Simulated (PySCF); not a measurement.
J couplings in C6H6BF2N

Geometry:
| atom | x (Å) | y (Å) | z (Å) |
| --- | --- | --- | --- |
| N1 | 0.850 | -2.007 | 0.031 |
| C2 | 0.123 | -0.867 | -0.098 |
| C3 | -1.158 | -0.922 | -0.690 |
| C4 | -1.918 | 0.224 | -0.847 |
| C5 | -1.443 | 1.472 | -0.425 |
| C6 | -0.189 | 1.536 | 0.158 |
| C7 | 0.618 | 0.395 | 0.338 |
| B8 | 1.983 | 0.581 | 1.006 |
| F9 | 2.824 | -0.433 | 1.242 |
| F10 | 2.410 | 1.772 | 1.398 |
| H11 | 0.445 | -2.894 | -0.222 |
| H12 | 1.737 | -1.999 | 0.511 |
| H13 | -1.547 | -1.887 | -1.027 |
| H14 | -2.905 | 0.145 | -1.311 |
| H15 | -2.049 | 2.371 | -0.553 |
| H16 | 0.202 | 2.499 | 0.497 |

Indirect spin–spin couplings were computed at B3LYP/pcJ-1 (spin–dipole term only in couplings to heteroatoms) (PySCF 2.14) on a PBE0-D3(BJ)/def2-SVP structure, for the isolated molecule, without vibrational or relativistic corrections. Couplings are averaged over pairs made equivalent by symmetry, fast rotation or ring inversion, so a value needn't be that of the named pair in this geometry, while other rotamers aren't included; one pair stands for each set, and the list holds a selection of those of at least 0.8 Hz over up to four bonds, among pairs with at least one B or F or H atom (others weren't computed).

Isotopes: ¹³C, ¹H, ¹¹B, ¹⁹F, ¹⁵N.

```tsv
pair	bonds	J (Hz)
N1, H11	1	-99.5
C3, H13	1	163.4
C4, H14	1	163.8
C5, H15	1	?
C6, H16	1	166.9
C7, B8	1	105.1
B8, F9	1	?
C2, B8	2	?
C4, H15	2	2.7
C6, B8	2	1.3
C6, H15	2	?
C7, F9	2	30.2
C7, H16	2	4.8
H11, H12	2	?
N1, H13	3	?
C2, H14	3	8.9
C3, B8	3	3.8
C3, H15	3	7.7
C4, H16	3	9.3
C5, H13	3	7.5
H13, H14	3	?
H14, H15	3	8.0
C3, H16	4	-1.4
C4, H11	4	?
C6, H11	4	0.9
C7, H14	4	-1.0
```

**Question.** Estimate the withheld couplings, with signs.

**Answer.** 
- ¹J(C5,H15) = 171.8 Hz (bond length 1.091 Å, sp2 carbon)
- ¹J(B8,F9) = -125.6 Hz (mean over equivalent pairs that range from -133.1 to -118.2 Hz in this conformer)
- ²J(C2,B8) = 2.7 Hz (angle at C7 123°)
- ²J(C6,H15) = 2.4 Hz (angle at C5 121°)
- ²J(H11,H12) = 7.3 Hz (angle at N1 119°)
- ³J(N1,H13) = -2.9 Hz (dihedral angle 1°)
- ³J(H13,H14) = 9.2 Hz (dihedral angle 0°)
- ⁴J(C4,H11) = 1.2 Hz (mean over equivalent pairs that range from 0.3 to 2.0 Hz in this conformer)

The B3LYP/pcJ-1 indirect spin-spin coupling run behind this (16 atoms in its input) took 1.8 min on one thread of Arm Neoverse V2, with a peak memory of 1.5 GiB. The host was shared with other jobs, which can slow a run.
